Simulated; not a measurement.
Computed with an electronic-structure code on PBE0-D4/def2-TZVP structures; ΔE is electronic, products minus reactants. CCSD(T)/CBS is the MP2 limit (def2-TZVPP, def2-QZVPP) plus CCSD(T) − MP2 in def2-TZVPP, frozen cores. This one scheme is used for every species. Functionals use def2-TZVPP. One conformer a species, not always the lowest.

Reaction (ligand exchange at the Si–C bond): `C=N[SiH2]C` + NH₃ → `C=N[SiH2]N` + CH₄

(1) Is it downhill or uphill in electronic energy at CCSD(T)/CBS, and by how much? (Estimate.)

(2) What do these levels give: LDA (SPW92), BLYP-D4, B97M-V, PBE-QIDH, PBE0, LC-ωPBE, HF/def2-SVP, MP2/def2-SVP, CCSD(T)/def2-TZVPP, SCS-MP2/def2-QZVPP, HF/CBS(def2), CCSD/CBS(def2)? (Best estimate.)

Largest T1 diagnostic among the species: 0.012.

## Answers

(1) The program gave: Downhill: ΔE = -58.7 kJ/mol.

(2) The program gave: LDA (SPW92) -56.8, BLYP-D4 -59.6, B97M-V -59.2, PBE-QIDH -58.9, PBE0 -55.9, LC-ωPBE -58.4, HF/def2-SVP -66.2, MP2/def2-SVP -61.3, CCSD(T)/def2-TZVPP -58.7, SCS-MP2/def2-QZVPP -62.2, HF/CBS(def2) -68.8, CCSD/CBS(def2) -59.6 kJ/mol.

From BLYP to BHLYP (50 % exact exchange), in def2-TZVPP and without D4, ΔE moves by −4.7 kJ/mol. Leaving LDA and LC-ωPBE aside and taking each functional with its dispersion term where it has one, the values, not all of them listed here, spread over 11.5 kJ/mol, from BHLYP-D4 to revPBE-D4.

Wall times of runs on species here (4 to 11 atoms): BLYP-D4/def2-TZVPP single point (4 runs), 0.25 to 2.1 s each; PBE0-D4/def2-TZVP vibrational analysis (4 runs), 1.7 s to 2.3 min each. They ran on 2 to 4 threads of AMD EPYC 7R13 or Intel Xeon Platinum 8488C (where recorded). Some hosts were shared, and the program was a development build.
